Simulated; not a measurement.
Basis-set extrapolation for `[NH2][Al]([Cl])[CH2][SiH3]` (PBE0-D4/def2-TZVP geometry, frozen core). Multiplicity 1, RHF reference.

```
                       def2-TZVPP    def2-QZVPP
                 HF  -1086.950388  -1086.984144
    MP2 correlation     -0.782682     -0.844357
CCSD(T) correlation     -0.875152       not run
```

Energies in hartree. Use E(X) = E(∞) + A·exp(−7.88·√X) for Hartree–Fock and E(X) = E(∞) + B·X^(−2.97) for correlation, with X = 3 and 4, and add CCSD(T) minus MP2 of the smaller set to the MP2 limit.

Problem. What is the CCSD(T) energy at the basis-set limit?

Solution. HF limit: -1086.984144 + (-0.033756) × 0.13774 = -1086.98879. MP2 limit: -0.844357 + (-0.061675) × 0.74074 = -0.89004. Higher-order term: -0.875152 − (-0.782682) = -0.09247. Total: -1087.97130 hartree, 382.7 kJ/mol below CCSD(T)/def2-TZVPP.

Wall times of runs on this molecule (12 atoms): PBE0-D4/def2-TZVPP single point, 4.8 s; CCSD(T)/def2-TZVPP single point, 4.2 min. They ran on 4 threads of Arm Neoverse V1. The hosts were shared, and the program was a development build.
